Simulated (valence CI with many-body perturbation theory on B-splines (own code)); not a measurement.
## Energy levels of At XXXV

Method: valence CI with perturbative core correlation (CI+MBPT): five valence electrons over a frozen Dirac-Fock core [Kr] 4d10, radial functions for each j: 7 s, 7 p, 7 d, 7 f, 4 g, 2 h, with the one-electron correlation potential Σ1, the two-electron term Σ2, the three-electron term Σ3, Breit, model QED; selected CI, second order for the rest, scaled by the run's own slope (own B-spline code, finite nucleus).

The last digits are not significant, and no measured levels were compared; by estimate large intervals hold to a few tenths of a per cent, small ones and those within an open d or f shell to about a per cent. Among the levels kept, up to 960 cm⁻¹ of a level comes from second order outside the variational space, and about a tenth of that is noise between levels of different J, which matters for small intervals. Only levels of the ground parity were solved; by the run's estimate the other parity begins above the list, which can be wrong where configurations are misplaced.

Levels 136 to 180 of 194, with energies above the lowest level, (4f5/2^5) J=5/2. "Leading %" is the weight of the configuration and term that name the level; weights of strongly mixed levels are sums over their largest components and can fall short. In the jj column 3d3/2^4 stands for four electrons in 3d with j = 3/2. Lifetimes count E1, E2, E3, M1 and M2 decay at the calculated energies, and are blank where another channel may lead or the interval is too uncertain; long ones can be off by a factor of two.

| No. | Configuration | Term | J | E (cm⁻¹) | Leading % | Second component | Lifetime | g | Leading jj |
| --- | --- | --- | --- | --- | --- | --- | --- | --- | --- |
| 136 | 4f5 | 4F° | 3/2 | 316970 | 47 | 34 % 4f5 4D° | 72.9 μs | 0.874 | 4f5/2^2 4f7/2^3 (82 %) |
| 137 | 4f5 | 2K° | 15/2 | 317670 | 61 | 19 % 4f5 4I° | 143 μs | 1.074 | 4f5/2^2 4f7/2^3 (56 %) |
| 138 | 4f5 | 2P° | 3/2 | 321160 | 27 | 19 % 4f5 4D° | 79.9 μs | 1.217 | 4f5/2 4f7/2^4 (57 %) |
| 139 | 4f5 | 4H° | 11/2 | 321780 | 31 | 29 % 4f5 2I° |  | 1.060 | 4f5/2^2 4f7/2^3 (67 %) |
| 140 | 4f5 | 2F° | 5/2 | 324250 | 34 | 23 % 4f5 4D° | 145 μs | 1.040 | 4f5/2^2 4f7/2^3 (50 %) |
| 141 | 4f5 | 4I° | 9/2 | 324370 | 29 | 28 % 4f5 2H° | 77.4 μs | 0.963 | 4f5/2 4f7/2^4 (42 %) |
| 142 | 4f5 | 2F° | 5/2 | 329840 | 55 | 21 % 4f5 2D° | 80.6 μs | 0.978 | 4f5/2 4f7/2^4 (74 %) |
| 143 | 4f5 | 2G° | 9/2 | 331230 | 35 | 34 % 4f5 2H° | 110 μs | 1.012 | 4f5/2 4f7/2^4 (48 %) |
| 144 | 4f5 | 4D° | 3/2 | 332070 | 29 | 26 % 4f5 4P° | 74.0 μs | 1.245 | 4f5/2 4f7/2^4 (50 %) |
| 145 | 4f5 | 2K° | 15/2 | 332400 | 34 | 29 % 4f5 4I° | 65.4 μs | 1.065 | 4f5/2^2 4f7/2^3 (45 %) |
| 146 | 4f5 | 4D° | 1/2 | 333840 | 69 | 29 % 4f5 2P° |  | 0.247 | 4f5/2^2 4f7/2^3 (78 %) |
| 147 | 4f5 | 2F° | 7/2 | 336020 | 49 | 23 % 4f5 4D° | 117 μs | 1.172 | 4f5/2^2 4f7/2^3 (48 %) |
| 148 | 4f5 | 4S° | 3/2 | 337120 | 27 | 25 % 4f5 2D° | 71.0 μs | 1.163 | 4f5/2 4f7/2^4 (47 %) |
| 149 | 4f5 | 2H° | 11/2 | 337450 | 32 | 28 % 4f5 4I° |  | 1.046 | 4f5/2^2 4f7/2^3 (55 %) |
| 150 | 4f5 | 2I° | 13/2 | 337550 | 45 | 39 % 4f5 2K° |  | 1.033 | 4f5/2^2 4f7/2^3 (65 %) |
| 151 | 4f5 | 4F° | 9/2 | 338090 | 36 | 29 % 4f5 2H° |  | 1.107 | 4f5/2^2 4f7/2^3 (62 %) |
| 152 | 4f5 | 4G° | 5/2 | 343010 | 24 | 24 % 4f5 4D° | 74.8 μs | 1.106 | 4f5/2^2 4f7/2^3 (57 %) |
| 153 | 4f5 | 2I° | 13/2 | 344770 | 50 | 21 % 4f5 2K° |  | 1.047 | 4f5/2^2 4f7/2^3 (55 %) |
| 154 | 4f5 | 2G° | 7/2 | 348770 | 56 | 21 % 4f5 2F° |  | 0.984 | 4f5/2^2 4f7/2^3 (75 %) |
| 155 | 4f5 | 4F° | 5/2 | 354140 | 45 | 36 % 4f5 2F° | 88.9 μs | 0.989 | 4f5/2^2 4f7/2^3 (62 %) |
| 156 | 4f5 | 2I° | 11/2 | 354360 | 33 | 21 % 4f5 4G° |  | 1.045 | 4f5/2^2 4f7/2^3 (67 %) |
| 157 | 4f5 | 2G° | 7/2 | 355650 | 43 | 19 % 4f5 2F° |  | 0.998 | 4f5/2 4f7/2^4 (44 %) |
| 158 | 4f5 | 2I° | 11/2 | 356260 | 34 | 26 % 4f5 2H° |  | 1.055 | 4f5/2 4f7/2^4 (55 %) |
| 159 | 4f5 | 2H° | 9/2 | 360080 | 65 | 21 % 4f5 2G° |  | 0.969 | 4f5/2^2 4f7/2^3 (78 %) |
| 160 | 4f5 | 2L° | 15/2 | 362090 | 41 | 38 % 4f5 4I° |  | 1.063 | 4f5/2^2 4f7/2^3 (52 %) |
| 161 | 4f5 | 2D° | 3/2 | 364520 | 34 | 33 % 4f5 4F° |  | 0.871 | 4f5/2^2 4f7/2^3 (51 %) |
| 162 | 4f5 | 2H° | 11/2 | 372290 | 45 | 38 % 4f5 2I° |  | 1.028 | 4f5/2 4f7/2^4 (59 %) |
| 163 | 4f5 | 2F° | 5/2 | 374530 | 34 | 28 % 4f5 4G° |  | 0.966 | 4f5/2^2 4f7/2^3 (43 %) |
| 164 | 4f5 | 4I° | 13/2 | 376160 | 44 | 26 % 4f5 2I° |  | 1.056 | 4f5/2 4f7/2^4 (52 %) |
| 165 | 4f5 | 2G° | 7/2 | 378210 | 35 | 29 % 4f5 4D° |  | 1.124 | 4f5/2 4f7/2^4 (66 %) |
| 166 | 4f5 | 2P° | 3/2 | 381090 | 40 | 23 % 4f5 2D° |  | 1.184 | 4f7/2^5 (45 %) |
| 167 | 4f5 | 2D° | 5/2 | 381450 | 42 | 26 % 4f5 2F° |  | 1.013 | 4f5/2 4f7/2^4 (33 %) |
| 168 | 4f5 | 2G° | 7/2 | 382020 | 29 | 22 % 4f5 4F° |  | 1.046 | 4f5/2^2 4f7/2^3 (68 %) |
| 169 | 4f5 | 2G° | 9/2 | 383430 | 36 | 28 % 4f5 4F° |  | 1.118 | 4f7/2^5 (51 %) |
| 170 | 4f5 | 2H° | 9/2 | 392120 | 39 | 31 % 4f5 2G° |  | 1.004 | 4f5/2 4f7/2^4 (54 %) |
| 171 | 4f5 | 2L° | 17/2 | 392930 | 68 | 22 % 4f5 2M° |  | 1.041 | 4f5/2 4f7/2^4 (85 %) |
| 172 | 4f5 | 2K° | 15/2 | 396420 | 51 | 26 % 4f5 2L° |  | 1.056 | 4f5/2^2 4f7/2^3 (58 %) |
| 173 | 4f5 | 2I° | 13/2 | 397180 | 60 | 25 % 4f5 2K° |  | 1.053 | 4f5/2 4f7/2^4 (83 %) |
| 174 | 4f5 | 2P° | 1/2 | 397220 | 80 | 19 % 4f5 4D° |  | 0.571 | 4f5/2^2 4f7/2^3 (43 %) |
| 175 | 4f5 | 2G° | 9/2 | 399800 | 51 | 15 % 4f5 2H° |  | 1.096 | 4f5/2 4f7/2^4 (63 %) |
| 176 | 4f5 | 2P° | 3/2 | 400120 | 38 | 24 % 4f5 2D° |  | 1.075 | 4f5/2^2 4f7/2^3 (33 %) |
| 177 | 4f5 | 4G° | 7/2 | 404250 | 32 | 27 % 4f5 2F° |  | 1.071 | 4f5/2 4f7/2^4 (43 %) |
| 178 | 4f5 | 2H° | 11/2 | 406960 | 38 | 28 % 4f5 2I° |  | 1.090 | 4f5/2 4f7/2^4 (51 %) |
| 179 | 4f5 | 2K° | 15/2 | 411620 | 84 | 6 % 4f5 2L° |  | 1.062 | 4f5/2 4f7/2^4 (56 %) |
| 180 | 4f5 | 4G° | 9/2 | 412530 | 41 | 28 % 4f5 2H° |  | 1.080 | 4f5/2^2 4f7/2^3 (48 %) |

Where two levels of one J and parity lie close, their mixing, g and order are uncertain.

Time and hardware: the run behind this took 6.6 min of wall time on one thread of Intel Xeon at 2.3 GHz. The host was shared, so the time is rough.
